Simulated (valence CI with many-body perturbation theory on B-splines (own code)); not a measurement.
Level structure of Ts76+

Calculated by valence CI with perturbative core correlation (CI+MBPT): five valence electrons over a frozen Dirac-Fock core [Kr], radial functions for each j: 7 s, 7 p, 8 d, 6 f, 4 g, 1 h, with the one-electron correlation potential Σ1, the two-electron term Σ2, the three-electron term Σ3, Breit, model QED; selected CI, second order for the rest, scaled by the run's own slope (own B-spline code, finite nucleus).

The last digits are not significant, and no measured levels were compared; by estimate large intervals hold to a few tenths of a per cent, small ones and those within an open d or f shell to about a per cent. The list stops below the first excitations out of the core. Only levels of the ground parity were solved; by the run's estimate the other parity begins above the list, which can be wrong where configurations are misplaced. The start configuration was taken from a lighter ion of the sequence.

Levels 1 to 10 of 10, with energies above the lowest level, (4d3/2^4 4d5/2) J=5/2. "Leading %" is the weight of the configuration and term that name the level; weights of strongly mixed levels are sums over their largest components and can fall short, so below about 35 % the name and the second component can differ from the true leading terms, or belong to a minority configuration. In the jj column 3d3/2^4 stands for four electrons in 3d with j = 3/2.

```csv
No.,Configuration,Term,J,E (cm⁻¹),Leading %,Leading jj,g,Second component
1,4d⁵,²D,5/2,0,29,4d3/2^4 4d5/2 (100 %),1.204,21 % 4d⁵ ²F
2,4d⁵,⁶S,5/2,1492700,27,4d3/2^3 4d5/2^2 (99 %),1.302,26 % 4d⁵ ⁴P
3,4d⁵,⁴G,7/2,1557300,28,4d3/2^3 4d5/2^2 (100 %),1.166,26 % 4d⁵ ²F
4,4d⁵,²H,11/2,1568500,48,4d3/2^3 4d5/2^2 (100 %),1.081,26 % 4d⁵ ⁴G
5,4d⁵,⁴D,3/2,1570300,36,4d3/2^3 4d5/2^2 (100 %),1.089,24 % 4d⁵ ⁴P
6,4d⁵,²G,9/2,1602300,39,4d3/2^3 4d5/2^2 (100 %),1.120,22 % 4d⁵ ⁴F
7,4d⁵,²D,5/2,1627800,44,4d3/2^3 4d5/2^2 (99 %),1.112,23 % 4d⁵ ²F
8,4d⁵,²G,7/2,1650000,40,4d3/2^3 4d5/2^2 (100 %),1.045,39 % 4d⁵ ²F
9,4d⁵,²S,1/2,1662100,38,4d3/2^3 4d5/2^2 (99 %),1.653,28 % 4d⁵ ⁴P
10,4d⁵,²D,3/2,1770000,69,4d3/2^3 4d5/2^2 (99 %),0.813,14 % 4d⁵ ⁴F
```

The ionisation energy to 4d⁴ ³P0 of the next ion comes out as 6035.2 eV. All 10 levels together are meant to be complete up to 2202400 cm⁻¹.

Run time: the calculation behind this took 73 s (wall time) on one thread of Arm Neoverse V1. The host was shared with other jobs, which can slow a run.
